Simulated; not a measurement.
Lr3+, 100 electrons, occupied as [Rn] 5f14. Method: scalar-relativistic Kohn-Sham, TASK exchange with Perdew-Wang LDA correlation, spin-polarised, spherical densities, finite nucleus; meta-GGA in the generalised Kohn-Sham scheme; Fermi nuclear charge, rms radius 5.95 fm (estimated from 0.836 A^(1/3) + 0.57 fm); computed with a radial shooting solver on a logarithmic mesh with Libxc functionals.

Unscreened Slater integrals over Kohn-Sham orbitals (cm^-1). They are taken over the spin-up orbitals.

integral,value
"F0(5f,5f)",205110
"F2(5f,5f)",101800
"F4(5f,5f)",66618
"F6(5f,5f)",48993
"F0(5f,6p)",154740
"F2(5f,6p)",65424
"G2(5f,6p)",39261
"G4(5f,6p)",29496
"F0(5f,6s)",180890
"G3(5f,6s)",53245
"F0(6p,6p)",134540
"F2(6p,6p)",73678
"F0(6p,6s)",147600
"G1(6p,6s)",89516
"F0(6s,6s)",167700

The run behind this took 0.32 s (wall time) on one thread (processor not recorded).
